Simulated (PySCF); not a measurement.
# Simulated absorption spectrum

Species: Os(C5H4Me)(CO)2(SiH3), C8H10O2OsSi (singlet state).
Structure used (PBE0-D3(BJ)/def2-SVP), in Å, numbered top down from 1:
```xyz
22
C8H10O2OsSi angstrom
Os    -0.2491    0.1327   -0.6435
C      0.6107    0.6268    1.4361
C      1.7871    1.5050    1.7067
C     -0.7555    1.0236    1.4063
C     -1.5690   -0.1415    1.2012
C     -0.7001   -1.2640    1.1097
C      0.6421   -0.7985    1.2379
H      2.6808    1.1524    1.1739
H      2.0188    1.5107    2.7840
H      1.5889    2.5397    1.3960
H     -1.1201    2.0418    1.5349
H     -2.6558   -0.1690    1.1511
H     -1.0069   -2.2987    0.9616
H      1.5364   -1.4198    1.2270
C      1.2459    0.4616   -1.7229
O      2.1999    0.6600   -2.3361
C     -1.3336    1.1321   -1.8029
O     -2.0213    1.7632   -2.4760
Si    -0.6850   -1.7701   -2.0860
H     -2.0602   -2.3329   -1.8539
H      0.2695   -2.8979   -1.8032
H     -0.5876   -1.5023   -3.5586
```

Method used: TDDFT CAM-B3LYP/def2-SVPD, vertical, gas phase, core orbitals frozen in the response, def2 core potentials past Kr (PySCF). Spin–orbit coupling is left out.

Computed states:

```json
{"state": "S1", "E (eV)": "4.49", "f": "0.0003"}
{"state": "S2", "E (eV)": "4.88", "f": "0.0004"}
{"state": "S3", "E (eV)": "5.15", "f": "0.058"}
{"state": "S4", "E (eV)": "5.26", "f": "0.0051"}
{"state": "S5", "E (eV)": "5.47", "f": "0.0010"}
{"state": "S6", "E (eV)": "5.53", "f": "0.0006"}
{"state": "S7", "E (eV)": "5.66", "f": "0.0009"}
{"state": "S8", "E (eV)": "5.83", "f": "0.0054"}
{"state": "S9", "E (eV)": "5.91", "f": "0.014"}
{"state": "S10", "E (eV)": "5.99", "f": "0.013"}
```

Each state is given a Gaussian of 0.5 eV full width at half maximum, with ε(max) = 2.175×10⁸ f / Δν̃ (Δν̃ the width in cm⁻¹). The cross-section is σ = 3.8235×10⁻²¹ ε cm², given in Mb (10⁻¹⁸ cm²). The width is an assumption, not a result. The curve ends short of the highest state used, and states not computed would add to its high-energy end.

**Question.** Give the broadened spectrum and its maxima.

**Answer.** 
(λ (nm), σ (Mb)): (230.2, 7.95), (232.1, 9.38), (233.9, 10.66), (235.7, 11.76), (237.6, 12.59), (239.4, 13.00), (241.2, 13.01), (243.1, 12.59), (244.9, 11.84), (246.8, 10.76), (248.6, 9.56), (250.4, 8.27), (252.3, 6.91), (254.1, 5.69), (255.9, 4.59), (257.8, 3.57), (259.6, 2.76), (261.5, 2.07), (263.3, 1.55), (265.1, 1.15), (267.0, 0.83), (268.8, 0.60), (270.6, 0.44), (272.5, 0.32), (274.3, 0.24), (276.2, 0.18), (278.0, 0.14), (279.8, 0.11), (281.7, 0.09), (283.5, 0.08), (285.4, 0.06), (287.2, 0.05), (289.0, 0.05), (290.9, 0.04), (292.7, 0.03), (294.5, 0.03), (296.4, 0.02), (298.2, 0.02), (300.1, 0.02), (301.9, 0.01), (303.7, 0.01), (305.6, 0.01), (307.4, 0.01), (309.2, 0.00), (311.1, 0.00), (312.9, 0.00), (314.8, 0.00), (316.6, 0.00), (318.4, 0.00), (320.3, 0.00), (322.1, 0.00), (323.9, 0.00), (325.8, 0.00), (327.6, 0.00), (329.5, 0.00), (331.3, 0.00)

Maxima: 240 nm (5.16 eV), ε about 3400, made up of S3 (92%) (ε in L mol⁻¹ cm⁻¹; maxima over ε = 5, shares over 10%).

**Question.** Coming from long wavelengths, where does ε first pass 100 L mol⁻¹ cm⁻¹?

**Answer.** At about 271 nm (4.57 eV), 0.08 eV above S1.

**Question.** On this curve, what absorbance would a 10⁻⁴ mol/L sample give at 266 nm over a 1 cm path?

**Answer.** 266 nm is 4.661 eV, where ε is about 260 L mol⁻¹ cm⁻¹, so A = ε c l ≈ 0.026 (Beer–Lambert, with the gas-phase spectrum and the assumed width).

**Question.** What would ε be at 5.16 eV, the highest of these maxima, with half the width (0.25 eV)?

**Answer.** About 6580 L mol⁻¹ cm⁻¹ against 3410, a factor of about 1.9; a lone state at its own centre would give exactly 2.

Hardware: AMD EPYC 7R43, 2 threads, shared host. Cost: 3.2 min wall, 7.2 min CPU (with the writing of density and orbital grids), 2.9 GiB resident at most.
